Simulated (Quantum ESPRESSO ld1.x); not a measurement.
Ionisation ladder of californium, from Cf LXXIII to Cf LXXXIII. Each ion is in the ground configuration listed by NIST, and IE = E(next ion) - E(this ion). Calculated with ld1.x of Quantum ESPRESSO 7.5: Dirac Kohn-Sham, PBE, spin-unpolarised, spherical densities, point nucleus; open shells are shared between the two j in proportion to 2j + 1.

| species | configuration | E (hartree) | IE, Delta-SCF (eV) | -e(HOMO) (eV) | HOMO | <r> HOMO (bohr) | IE, NIST (eV) | kind | error (eV) |
|---|---|---|---|---|---|---|---|---|---|
| Cf LXXIII | [Ar] 3d8 | -27803.21 | 9214.0 | 9011.9 | 3d5/2 | 0.124 | 9090 | theory | +124.0 |
| Cf LXXIV | [Ar] 3d7 | -27464.60 | 9405.1 | 9200.8 | 3d5/2 | 0.123 | 9290 | theory | +115.1 |
| Cf LXXV | [Ar] 3d6 | -27118.97 | 9597.6 | 9391.1 | 3d5/2 | 0.123 | 9480 | theory | +117.6 |
| Cf LXXVI | [Ar] 3d5 | -26766.27 | 9791.5 | 9582.8 | 3d5/2 | 0.122 | 9660 | theory | +131.5 |
| Cf LXXVII | [Ar] 3d4 | -26406.44 | 9986.8 | 9775.9 | 3d5/2 | 0.121 | 10140 | theory | -153.2 |
| Cf LXXVIII | [Ar] 3d3 | -26039.43 | 10183.4 | 9970.2 | 3d5/2 | 0.121 | 10330 | theory | -146.6 |
| Cf LXXIX | [Ar] 3d2 | -25665.20 | 10381.2 | 10165.9 | 3d5/2 | 0.120 | 10550 | theory | -168.8 |
| Cf LXXX | [Ar] 3d1 | -25283.70 | 10580.3 | 10362.8 | 3d5/2 | 0.119 | 10740 | theory | -159.7 |
| Cf LXXXI | [Ar] | -24894.88 | 11799.3 | 11230.9 | 3p3/2 | 0.134 | 11300 | theory | +499.3 |
| Cf LXXXII | [Ne] 3s2 3p5 | -24461.26 | 11981.0 | 11408.3 | 3p3/2 | 0.134 | 11470 | theory | +511.0 |
| Cf LXXXIII | [Ne] 3s2 3p4 | -24020.96 | 12163.1 | 11586.2 | 3p3/2 | 0.133 | 11650 | theory | +513.1 |

Reference values: NIST Atomic Spectra Database (exp. = measured, semi-emp. = semi-empirical, theory = theoretical value adopted there). The ionisation energy per charge of the ion left behind rises most, in proportion, at Cf LXXXI ([Ar]), from 132.25 to 145.67 eV. Spin polarisation and multiplet splitting are left out, so open shells lie too high by an amount that depends on their filling. Sharing an open shell by 2j + 1 raises it above the true ground level by a part of the spin-orbit splitting, which enters the differences from NIST.

Beside tabulated values, note that spin-unpolarised runs miss the spin-polarisation part of the exchange energy of open shells.

Timing: 12 timed runs behind this took 0.88 to 1.7 s of wall time each (median 1.3 s), on one thread (processor not recorded).
